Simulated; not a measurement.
## A basis-limit estimate, worked out

An elementary step of CH$_{7}$BOS, closed shell (CH₅BO ([BH2][O][CH3]) + H₂S → BH₃S ([BH2][SH]) + CH₄O ([CH3][OH]) (still joined by a long B–O bond); bonds formed: B1–S7, O2–H6; bonds broken: H6–S7; bonds weakened to dative contacts: B1–O2). “Start” is the structure reached by relaxing down from the saddle towards the reactants; PBE0-D4/def2-TZVP structures. The saddle:

B1  (-0.933, 0.201, -0.460)
O2  (0.074, 0.012, 0.647)
C3  (0.771, -1.217, 0.686)
H4  (-2.028, 0.511, -0.084)
H5  (-0.838, -0.614, -1.339)
H6  (0.615, 1.084, -0.030)
S7  (0.023, 1.876, -1.183)
H8  (1.505, -1.171, 1.492)
H9  (0.073, -2.034, 0.886)
H10  (1.280, -1.420, -0.263)
H11  (-0.542, 2.770, -0.353)
(Å)

Computed with an electronic-structure code (basis: def2-TZVPP and def2-QZVPP); correlated methods freeze the cores.

Energies in eV:

| quantity | saddle | start |
| --- | --- | --- |
| Hartree–Fock, triple zeta (X = 3) | -14668.26945 | -14669.96788 |
| Hartree–Fock, quadruple zeta (X = 4) | -14668.75984 | -14670.47218 |
| MP2 correlation, X = 3 | -20.33812 | -19.47093 |
| MP2 correlation, X = 4 | -21.80526 | -20.91923 |
| CCSD(T) correlation, X = 3 | -22.40495 | -21.66368 |

Task: Work out the barrier at the basis limit: extrapolate Hartree–Fock as E(X) = E∞ + A exp(−7.88 √X) and the MP2 correlation as E(X) = E∞ + B X^−2.97 (the exponents that Neese and Valeev fitted for def2-TZVPP and QZVPP), then add CCSD(T) − MP2 in triple zeta.

Result: Each step is linear, so take the differences first (saddle − start): Hartree–Fock 1.69843 (X = 3) and 1.71234 (X = 4); MP2 correlation -0.86719 and -0.88603; CCSD(T) correlation -0.74127.
Two points give E∞ = E(4) + w [E(4) − E(3)], with w = 1/(exp(7.88 (2 − √3)) − 1) = 0.1377 for Hartree–Fock and w = 1/((4/3)^2.97 − 1) = 0.7407 for the correlation.
Hartree–Fock: 1.71234 + 0.1377 × 0.01391 = 1.7143 eV.
MP2 correlation: -0.88603 + 0.7407 × (-0.01884) = -0.9000 eV.
CCSD(T) − MP2: -0.74127 − (-0.86719) = 0.1259 eV.
Sum: 1.7143 + (-0.9000) + 0.1259 = 0.9402 eV, or 21.68 kcal/mol. Plain CCSD(T) in triple zeta gives 0.9572 eV, so the larger basis shifts the result by -0.0170 eV.

No T1 diagnostic of these runs exceeds 0.013.

Labels in which every atom is bracketed show which atoms are joined, not bond orders.

For scale, one of the runs: CCSD(T)/def2-TZVPP, 233 basis functions, launched by `dft run in.yaml --threads 4 --pin off --events-out ev --progress --plain --max-ram 9574MiB`. The run took 110 s on 4 CPU threads of an Arm Neoverse V1 (shared host), with 4.2 GiB of host memory at its peak.
